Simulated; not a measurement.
Reactions of `[CH3][Ge]([OH])([OH])[OH]`.

Gas-phase electronic energies from the program, PBE0-D4/def2-TZVP geometries. CBS: MP2 limit from def2 TZ/QZ plus the TZ coupled-cluster correction, frozen cores. This one scheme is used for every species. Functionals use def2-TZVPP. No spin–orbit coupling; open shells (•) take unrestricted orbitals. Elements past krypton have def2 core potentials. For Ge, Sn outer-core shells are correlated without core-valence functions, which leaves a few kJ/mol of doubt a bond. Scalar relativity is left out up to krypton. One conformer a species, not always the lowest.

```json
{"reaction": "`[CH3][Ge]([OH])([OH])[OH]` + `[CH3][Sn]([F])([F])[SiH3]` → `[OH][Ge]([OH])([OH])[SiH3]` + `[CH3][Sn]([CH3])([F])[F]`", "PBE-D4 (kcal/mol)": "5.2", "PBE0-D4 (kcal/mol)": "5.8"}
{"reaction": "`[CH3][Ge]([OH])([OH])[OH]` + `[F][Zn][CH2]S` → `[OH][GeH]([OH])[OH]` + `C[CH](S)[Zn][F]`", "PBE-D4 (kcal/mol)": "12.3", "PBE0-D4 (kcal/mol)": "12.9"}
{"reaction": "`[CH3][Ge]([OH])([OH])[OH]` → `C[O][GeH]([OH])[OH]`", "PBE-D4 (kcal/mol)": "24.1", "PBE0-D4 (kcal/mol)": "24.6"}
{"reaction": "`[CH3][Ge]([OH])([OH])[OH]` + H₂ → `[OH][GeH]([OH])[OH]` + CH₄", "PBE-D4 (kcal/mol)": "-4.8", "PBE0-D4 (kcal/mol)": "-5.3"}
{"reaction": "`[CH3][Ge]([OH])([OH])[OH]` + CH₃OH → `C[O][Ge]([CH3])([OH])[OH]` + H₂O", "PBE-D4 (kcal/mol)": "0.4", "PBE0-D4 (kcal/mol)": "0.3"}
{"reaction": "`[CH3][Ge]([OH])([OH])[OH]` + H–F → `[CH3][Ge]([OH])([OH])[F]` + H₂O", "PBE-D4 (kcal/mol)": "-8.5", "PBE0-D4 (kcal/mol)": "-8.3"}
{"reaction": "`[CH3][Ge]([OH])([OH])[OH]` + SiH₄ → `[CH3][Ge]([OH])([OH])[SiH3]` + H₂O", "PBE-D4 (kcal/mol)": "6.6", "PBE0-D4 (kcal/mol)": "7.8"}
{"reaction": "`[CH3][Ge]([OH])([OH])[OH]` + HCl → `[CH3][Ge]([OH])([OH])[Cl]` + H₂O", "PBE-D4 (kcal/mol)": "-10.7", "PBE0-D4 (kcal/mol)": "-10.9"}
{"reaction": "`[CH3][Ge]([OH])([OH])[OH]` → `[CH3]`• + `[OH][Ge]([OH])[OH]`•", "PBE-D4 (kcal/mol)": "82.5", "PBE0-D4 (kcal/mol)": "85.1"}
{"reaction": "`[CH3][Ge]([OH])([OH])[OH]` + GeH₄ → `[CH3][Ge]([OH])([OH])[GeH3]` + H₂O", "PBE-D4 (kcal/mol)": "3.9", "PBE0-D4 (kcal/mol)": "5.2"}
```

**Question.** Give the CCSD(T)/CBS values in the same order. (An estimate is asked.)

**Answer.** The calculation gave: 5.3, 13.4, 25.7, -4.2, -0.6, -7.8, 9.9, -9.6, 90.9, 6.5 kcal/mol.

Largest T1 diagnostic: 0.016, for `[F][Zn][CH2]S`.

Wall-clock times of runs on species here (2 to 14 atoms): PBE-D4/def2-TZVPP single point (23 runs), 0.1 to 16 s each on 2 to 4 threads, plus one NVIDIA H100 GPU for 3 of the runs; PBE0-D4/def2-TZVPP single point (23 runs), 0.05 to 13 s each on 2 to 4 threads, plus one NVIDIA H100 GPU for 3 of the runs; PBE0-D4/def2-TZVP relaxation (23 runs), 0.15 to 92 s each on 2 to 4 threads, plus one NVIDIA H100 GPU for 6 of the runs; PBE0-D4/def2-TZVP vibrational analysis (17 runs), 0.15 s to 3.4 min each on 2 to 4 threads. They ran on various AMD EPYC, Arm Neoverse and Intel Xeon processors (where recorded). Some hosts and some GPUs were shared, so the times are rough. The program was a development build.
